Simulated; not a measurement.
Results of a calculation; reference values are marked as such.
Polarisability of neutral radon, [Rn], at imaginary frequency. Level of theory: scalar-relativistic Kohn-Sham, LDA (Slater exchange, Perdew-Wang correlation), spin-polarised, spherical densities, finite nucleus; Fermi nuclear charge, rms radius 5.6915 fm (a radial shooting solver on a logarithmic mesh with Libxc functionals). Response by self-consistent Sternheimer equations with the Hartree and adiabatic LDA kernel, the relativistic mass of each level held fixed and spin-orbit coupling left out.

w (hartree)  alpha1(iw) (bohr^3)  alpha2(iw) (bohr^5)
0.00266                    35.63                305.3
0.0143                     35.59                305.0
0.0360                     35.34                303.3
0.0697                     34.56                298.0
0.118                      32.78                285.5
0.186                      29.52                261.5
0.280                      24.73                224.0
0.413                      18.98                175.5
0.605                      13.27                123.9
0.892                      8.494                77.99
1.35                       5.020                43.33
2.12                       2.739                20.90
3.59                       1.310                8.440
6.94                      0.4800                2.579
17.5                      0.1101               0.4490

Static values: alpha1 = 35.63 bohr^3 (5.280 angstrom^3; uncoupled 60.15), alpha2 = 305.3 bohr^5, alpha3 = 5701 bohr^7. C6 = 440.4, C8 = 19500, triple-dipole C9 = 11080 atomic units. One-pole (London) frequency 4 C6 / (3 alpha1^2) = 0.462 hartree, against 0.290 for minus the highest occupied eigenvalue. Recommended static value: 35 bohr^3 (Schwerdtfeger and Nagle, 2023 table).

Timing: the calculation behind this needed 1.9 s of wall time on one thread (processor not recorded).
